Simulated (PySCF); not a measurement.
## Ra⁴⁷⁺: ionisation energy

Ra⁴⁷⁺ [Kr] 4d5 (6S) → Ra⁴⁸⁺ [Kr] 4d4 (5D), as a difference of total energies. Calculation: PySCF 2.14, in an even-tempered Gaussian basis (17 s from 5.6 bohr⁻², ratio 2.5; 12 p from 7.3 bohr⁻², ratio 2.5; 9 d from 7.3 bohr⁻², ratio 2.5; 4 f from 33 bohr⁻², ratio 2.7; 3 g from 50 bohr⁻², ratio 2.7); no relativity, point nucleus. Correlated levels: outer shells: [Ar] 3d10 frozen; virtual orbitals above 40 to 60 times the deepest correlated orbital energy dropped. The calculations carry no spin-orbit coupling.

| method | ionisation energy (eV) |
| --- | --- |
| UHF | 2565.8 |
| LDA | 2565.4 |
| PBE | 2565.4 |
| PBE0 | 2566.0 |
| r2SCAN | 2566.6 |
| B2PLYP | 2565.7 |
| BP86 | 2565.5 |
| MP2 (outer shells) | 2565.5 |
| SCS-MP2 (outer shells) | 2565.2 |

Spin-orbit coupling is strong in these open shells (close to jj coupling). The scalar numbers leave it out and a first-order estimate fails, so it can dominate the gap to the real levels.

The gap to the reference is mostly relativistic.

For comparison: 2544 ± 4 eV (theoretical estimate listed by NIST; NIST Atomic Spectra Database, ionization energies).
